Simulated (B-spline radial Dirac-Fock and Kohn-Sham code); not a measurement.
## Core and valence levels of Es⁹⁸⁺

System: Es⁹⁸⁺, 1s1; nuclear rms radius 5.8505 fm (A = 252).

Method: Dirac-Fock (average of configuration) total-energy differences with a finite nucleus, the Breit interaction including its frequency dependence, and self-energy and vacuum-polarisation corrections. Computed with a radial atomic solver. The model has no electron correlation. Energies are counted from the vacuum level.

All terms are in eV, carry their sign (relaxation lowers the binding energy) and add up to the binding energy; ⟨r⟩ is the mean radius of the orbital in the initial state.

| subshell | −ε (Koopmans) | relaxation | Breit | self-energy | vacuum polarisation | binding energy | ⟨r⟩ (bohr) |
| --- | --- | --- | --- | --- | --- | --- | --- |
| K | 157272.4 | 0.00 | 0.00 | -482.15 | 135.09 | 156925.4 | 0.012 |

For the deepest level, K (1s), the Breit terms make up 0.000 % of the binding energy, QED -0.221 % and orbital relaxation 0.000 %.

Going to the tabulated ground configuration of the next ion removes an electron from K (1s), computed at 156925.4 eV. NIST lists 156927 ± 6 eV as the ionisation energy of this species (theoretical), +1.61 eV from the computed value, within the stated uncertainty.
